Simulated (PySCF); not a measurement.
**A search over the determinants of AsAt**

Unrestricted PBE0; basis As def2-SVP, At def2-SVP with ECP60; scalar-relativistic core potentials; PySCF 2.14. Outer shells of the fragments: As 3d10 4s2 4p3; At 5d10 6s2 6p5.

Followed along the bond (rough minima from three points):

```
2Ms+1    unpaired  ⟨S²⟩ at the start  R at minimum (Å)  Te (eV)
    3        π ↑↑               2.01              2.61     0.00
    1        π ↑↓               1.01              2.60     0.32
    1        none               0.00              2.58     1.26
    5  σ ↑, π ↑↑↑               6.00  none in the scan   ≤ 3.12
```

Solutions found at the starting distance of 2.600 Å, counted from the lowest of them; the search is not exhaustive and high or unbound solutions are not listed, so other states can lie among these:

```tsv
2Ms+1	unpaired	term	E (eV)	⟨S²⟩	⟨Lz²⟩	μ (D)
3	π ↑↑	³Σ⁻	0.00	2.01	0.00	-0.25
1	π ↑↓	mixed	0.32	1.01	2.01	-0.08
1	none	mixed	1.26	0.00	2.00	0.39
3	σ ↑, π ↑	³Π	2.69	2.05	1.01	-0.90
1	σ ↓, π ↑	mixed	2.95	1.02	1.01	-0.87
3	π ↑↑	mixed	3.60	2.00	2.01	4.20
```

A term symbol is given only where ⟨S²⟩ and ⟨Lz²⟩ are close to those of a pure state; real π, δ and φ orbitals otherwise mix terms. A positive dipole means As(−)At(+).

These are scalar-relativistic numbers at best; spin–orbit coupling would shift them, the dissociation energy most. Counting both spins, an empty level lies below a filled one in some of these solutions, because spin and occupation are held.

Run time: the PySCF run behind this (2 atoms in its input) took 17 s on one thread of Arm Neoverse V2. The host was shared with other jobs.
